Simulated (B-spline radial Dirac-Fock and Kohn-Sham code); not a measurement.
**Satellites and hypersatellites of the K lines of Lr**

System: neutral lawrencium, configuration [Rn] 5f12 6d2 7s2 7p1 (an excited configuration).

Input file task.json (cfg lists n, l and occupation; rrms is the nuclear radius in fm):

```json
{"items": [{
  "Z": 103,
  "q": 0,
  "cfg": [[1, 0, 2], [2, 0, 2], [2, 1, 6], [3, 0, 2], [3, 1, 6], [3, 2, 10], [4, 0, 2], [4, 1, 6], [4, 2, 10], [4, 3, 14], [5, 0, 2], [5, 1, 6], [5, 2, 10], [5, 3, 12], [6, 0, 2], [6, 1, 6], [6, 2, 2], [7, 0, 2], [7, 1, 1]],
  "A": 266,
  "rrms": 5.9465,
  "do": ["binding", "quiet", "double"]
}]}
```

Launch: `python xray_run.py task.json out`

Calculated with a B-spline atomic structure program, using ΔSCF Dirac-Fock with Breit, self-energy and vacuum polarisation, finite nucleus, configuration average. Each two-hole energy is an average over J within one jj subconfiguration, not an observable level; in light atoms, where LS coupling holds, the j-resolved values are not observed lines, and for a K spectator the Kα1 hypersatellite is nearly forbidden. Correlation and solid-state effects are left out.

Lines without a spectator: Kα2 (K-L2) 123853.6 eV, Kα1 (K-L3) 130598.3 eV, Kβ3 (K-M2) 145473.7 eV, Kβ1 (K-M3) 147084.8 eV. Shifts in eV with one spectator hole (a dash: not computed, or left out as unreliable):

```
spectator hole      Kα2      Kα1      Kβ3      Kβ1
        K (1s)  +1739.2  +2029.7  +2304.5  +2375.3
    L2 (2p1/2)   +264.9   +408.3        –   +657.5
    L3 (2p3/2)   +117.7   +159.1   +348.3        –
    M2 (3p1/2)        –    +73.5   +114.7   +139.2
    M3 (3p3/2)   +21.41        –    +68.4    +74.8
    M4 (3d3/2)    +5.16    +4.43        –        –
    M5 (3d5/2)    -1.36    +5.62        –        –
```
